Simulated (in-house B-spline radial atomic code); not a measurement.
## Ionising the hassium ion Hs³⁺ with different functionals

Computed with a B-spline radial code for spherical atoms: four-component Dirac-Coulomb Hamiltonian, Fermi nucleus of rms radius 5.96664 fm, spin-restricted, spherical fractional occupations for the functionals. The ionisation energy is the difference of two self-consistent energies, [Rn] 5f14 6d4 7s1 → [Rn] 5f14 6d4, without Breit or QED terms; ε is the level of the shell that loses the electron (mean over j).

Hybrids are left out here: with spherical fractional occupations of an open shell their exact exchange keeps a self-interaction that integer-occupation calculations don't have.

| method | rung | ΔSCF (eV) | -ε(7s) (eV) |
| --- | --- | --- | --- |
| LDA VWN5 | LDA | 38.29 | 33.74 |
| relativistic LDA | LDA | 38.15 | 33.61 |
| LDA PW92 | LDA | 38.29 | 33.74 |
| LDA exchange-only | LDA | 37.00 | 32.45 |
| PBE | GGA | ? | ? |
| PBEsol | GGA | ? | ? |
| BLYP | GGA | 37.94 | 33.35 |
| RPBE | GGA | 37.71 | 33.20 |
| PW91 | GGA | 37.97 | 33.44 |
| BP86 | GGA | 38.04 | 33.54 |
| AM05 | GGA | 37.87 | 33.37 |
| OLYP | GGA | 37.57 | 33.05 |

(1) What does PBEsol give?

(2) What does PBE give?

(3) How do they compare with the NIST value?

Answers

(1) ΔSCF 37.91 eV, and -ε(7s) = 33.41 eV.

(2) ΔSCF 37.87 eV, and -ε(7s) = 33.35 eV.

(3) NIST lists 37.7 eV ± 0.5 (semi-empirical, ground level to ground level). Errors run from -0.70 to +0.59 eV; all lie within about twice that uncertainty, so the table can't rank the methods.

Time and hardware: 12 timed runs behind this needed 2 to 3.2 s of wall time each (median 2.6 s), on one thread (processor not recorded).
